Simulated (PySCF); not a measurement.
Identify the unknown among the candidates.

All candidates are C5H6NO2S (charge -1).

| technique | computed result |
| --- | --- |
| UV, first state | lowest singlet excitation: 2.70 eV (459 nm, f = 0.000) [TDDFT wB97X-D/def2-SVPD] |
| Polarisability | 126.7 au [wB97X-D/def2-SVPD] |
| Rotational structure | rotational constants A, B, C: 1.869, 0.932, 0.624 GHz [GFN2-xTB] |
| 1H NMR | chemical shifts (computed TMS as zero) by class: 10.56 (1 H), 8.38 (1 H), 4.49 (1 H), 3.43 (3 H) ppm [GIAO PBE0/pcSseg-1] |
| Triplet | lowest triplet excitation (Tamm–Dancoff): 2.43 eV [TDA wB97X-D/def2-SVPD] |
| NMR, other nuclei | isotropic shieldings of nuclei other than C and H, by class: -10 (1 N), -13 (1 O), 129 (1 O), 21 (1 S) ppm [GIAO PBE0/pcSseg-1] |
| UV, strongest line | among the 8 lowest singlet transitions: S2 at 3.94 eV (315 nm, f = 0.456) [TDDFT wB97X-D/def2-SVPD] |
| 13C NMR | chemical shifts (computed TMS as zero) by class: 212.1 (1 C), 175.6 (1 C), 165.5 (1 C), 117.2 (1 C), 52.9 (1 C) ppm [GIAO PBE0/pcSseg-1] |

Electronic properties: PySCF, gas phase, density fitting. Levels stand in brackets. The structure is a single GFN2-xTB conformer in the gas phase; no vibrational or solvent corrections. No diffuse functions stand in pcSseg-1, which bears on an anion's orbital energies. NMR values are class means; diastereotopic atoms form classes of their own.

**Question.** Which candidate is it?
A. `C[C@@]([S-])(CC#N)C(=O)O`
B. `C/N=C/C(=C/[S-])C(=O)O`
C. `C/N=C\C(=C/[S-])C(=O)O`
D. `C=N/C(=C/C(=O)[S-])OC`

**Answer.** B. It is `C/N=C/C(=C/[S-])C(=O)O`. Numbering: `[CH3:1]/[N:2]=[CH:3]/[C:4](=[CH:5]/[S-:6])[C:7](=[O:8])[OH:9]`. 5 carbons fall into 5 classes; from least to most shielded: alkene CH carbon [C5] (212.1 ppm), carboxylic acid carbon [C7] (175.6 ppm), imine carbon [C3] (165.5 ppm), carbon bonded to 3 C [C4] (117.2 ppm), N-methyl carbon [C1] (52.9 ppm). Hydrogen classes from least to most shielded: 1 H on an alkene CH carbon, C5 (10.56 ppm), 1 H on an imine carbon, C3 (8.38 ppm), 1 H on an acid hydroxyl oxygen, O9 (4.49 ppm), 3 H on an N-methyl carbon, C1 (3.43 ppm, a mean of values up to 0.8 ppm apart in this geometry). The other shieldings belong to: -10 ppm, imine nitrogen [N2]; -13 ppm, acid carbonyl oxygen [O8]; 129 ppm, acid hydroxyl oxygen [O9]; 21 ppm, sulfur bonded to C [S6]. By its constants the optimised geometry is an asymmetric top.

The others, at the same levels:
- `C=N/C(=C/C(=O)[S-])OC` fails: its computed 13C shifts are 212.2 (1 C), 145.6 (1 C), 134.1 (1 C), 131.3 (1 C), 62.8 (1 C) ppm, 1H shifts are 7.12 (1 H), 7.01 (1 H), 6.38 (1 H), 4.36 (3 H) ppm and lowest singlet excitation is 3.07 eV (404 nm, f = 0.110) (against 2.70 eV).
- `C[C@@]([S-])(CC#N)C(=O)O` fails: its computed 13C shifts are 168.6 (1 C), 127.1 (1 C), 47.2 (1 C), 32.9 (1 C), 30.1 (1 C) ppm, 1H shifts are 3.61 (1 H), 3.40 (1 H), 2.24 (1 H), 1.74 (3 H) ppm and rotational constant A is 1.957 GHz (against 1.869 GHz).
- `C/N=C\C(=C/[S-])C(=O)O` fails: its computed 13C shifts are 209.8 (1 C), 173.9 (1 C), 167.5 (1 C), 113.9 (1 C), 45.6 (1 C) ppm, 1H shifts are 9.97 (1 H), 8.79 (1 H), 4.20 (1 H), 3.23 (3 H) ppm and lowest singlet excitation is 3.06 eV (405 nm, f = 0.002) (against 2.70 eV).

Each candidate is one conformer, not necessarily the lowest. Dipoles, sizes and rotational constants follow the conformer. The torsions of the flexible species, by atom-mapped SMILES:
- `[CH3:1]/[N:2]=[CH:3]/[C:4](=[CH:5]/[S-:6])[C:7](=[O:8])[OH:9]`: N2–C3–C4–C5 0°, C3–C4–C7–O8 -2°, H–O9–C7–C4 180°
- `[CH2:1]=[N:2]/[C:3](=[CH:4]/[C:5](=[O:6])[S-:7])[O:8][CH3:9]`: C1–N2–C3–C4 180°, C3–C4–C5–O6 58°, N2–C3–O8–C9 129°
- `[CH3:1][C@@:2]([S-:3])([CH2:4][C:5]#[N:6])[C:7](=[O:8])[OH:9]`: C1–C2–C4–C5 59°, C1–C2–C7–O8 21°, H–O9–C7–C2 -168°
- `[CH3:1]/[N:2]=[CH:3]\[C:4](=[CH:5]/[S-:6])[C:7](=[O:8])[OH:9]`: N2–C3–C4–C5 -146°, C3–C4–C7–O8 -165°, H–O9–C7–C4 178°

Wall-clock times with 15 atoms in the input: PBE0/pcSseg-1 NMR shielding (4 runs), 37 to 67 s each; TDDFT wB97X-D/def2-SVPD (3 runs), 70 s to 1.8 min each. They ran on one thread of Arm Neoverse N1 or Arm Neoverse V1. The times give a sense of scale, and aren't a controlled comparison. The hosts were shared, so the times are rough.
